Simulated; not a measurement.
Reactions of CH$_{7}$ClOSi$_{2}$ (`O[SiH2][SiH2]CCl`).

Isolated molecules relaxed with PBE0-D4/def2-TZVP; ΔE leaves out vibrations. CCSD(T)/CBS is the MP2 limit (def2-TZVPP, def2-QZVPP) plus CCSD(T) − MP2 in def2-TZVPP, frozen cores. This one scheme is used for every species. def2 core potentials past Kr. For Br, In, Sn outer-core shells are correlated without core-valence functions, which leaves a few kJ/mol of doubt a bond. Scalar relativity is left out up to krypton. One conformer a species, not always the lowest.

Question: Order these by ΔE at CCSD(T)/CBS, lowest first. (An estimate is asked.)
A. `O[SiH2][SiH2]CCl` + `[CH3][InH][SH]` → `O[SiH2][SiH2]S` + `[CH3][InH][CH2]Cl`
B. `O[SiH2][SiH2]CCl` + CH₃OH → `CO[SiH2][SiH2]O` + `CCl`
C. `O[SiH2][SiH2]CCl` + H₂S → `O[SiH2][SiH2]S` + `CCl`
D. `O[SiH2][SiH2]CCl` + `BN=C` → `C=NBCCl` + `O[SiH2][SiH3]`
E. `O[SiH2][SiH2]CCl` + acetylene → `C#C[SiH2]CCl` + silanol
F. `O[SiH2][SiH2]CCl` + HBr → `O[SiH2][SiH2]Br` + `CCl`
G. `O[SiH2][SiH2]CCl` + `[SiH3][SnH3]` → `[SiH3][SnH2][CH2]Cl` + `O[SiH2][SiH3]`
H. `O[SiH2][SiH2]CCl` + PH₃ → `P[SiH2]CCl` + silanol

Answer: F (-25.8 kcal/mol), B (-21.6 kcal/mol), C (-16.7 kcal/mol), E (-10.9 kcal/mol), H (-7.4 kcal/mol), D (-3.5 kcal/mol), G (+2.0 kcal/mol), A (+12.9 kcal/mol).

Largest T1 diagnostic: 0.016, for `BN=C`.

Wall times of runs on species here: PBE0-D4/def2-TZVP vibrational analysis (15 runs), 2.9 s to 3.4 min each. They ran on 2 to 4 threads of various AMD EPYC and Arm Neoverse processors (where recorded). Some shared hosts; development build.
